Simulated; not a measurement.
Born–Oppenheimer molecular dynamics of CH8BNO (12 atoms, charge 0, multiplicity 1). It starts at the highest image of a converged band. Of that band: Neighbouring images differ by up to 1.5 eV, so the band resolves the path poorly. A vibrational analysis at the climbing image gives one clearly imaginary mode, 1840i cm⁻¹: a first-order saddle point.

Method: RHF/6-31G*.

```json
{"ensemble": "NVE (velocity Verlet)", "time step": "0.5 fs", "steps asked": "200", "starting velocities drawn for": "300 K", "seed": "8176"}
```

First frame:

```xyz
12
Properties=species:S:1:pos:R:3
B -0.249 0.134 0.368
N 0.256 0.113 1.866
H -0.336 -0.328 2.542
H 1.205 -0.162 2.023
H 0.566 -0.228 -0.430
H -1.367 -0.290 0.246
O -0.279 1.730 0.438
C -1.461 2.450 0.208
H -1.734 2.362 -0.836
H -2.279 2.075 0.815
H -1.288 3.493 0.441
H 0.027 1.366 1.515
```

Question: How far do the bonds stretch over the last three quarters of this one trajectory? (Pairs bonded in most of those frames.)

Answer: 
```csv
bond,mean (Å),spread (Å),shortest,longest
B1–H5,1.201,0.045,1.13,1.27
B1–H6,1.214,0.066,1.10,1.31
B1–O7,1.365,0.054,1.29,1.48
N2–H3,1.008,0.017,0.97,1.04
N2–H4,1.006,0.011,0.98,1.04
N2–H12,1.021,0.066,0.91,1.12
O7–C8,1.401,0.048,1.33,1.49
C8–H9,1.086,0.011,1.06,1.11
C8–H10,1.086,0.015,1.06,1.11
C8–H11,1.086,0.022,1.05,1.12
```

Mean temperature of the second half: 804 K. The conserved energy stayed within 0.52 meV per atom of its start (net change -0.11 meV per atom), so the integration is sound. The kinetic energy rose, since the run started high on the potential surface and went downhill. It ends in pieces (CH5BO + H3N), so much of that is their flight and rotation, not heat. A run of 0.1 ps of so small a system gives no equilibrium averages. The orbitals stay closed-shell, which can raise the energy where a bond breaks towards radicals; this wasn't checked here.

Run time: 3.2 min on 1 thread of Arm Neoverse V2, on a shared host, peak memory 0.15 GiB.
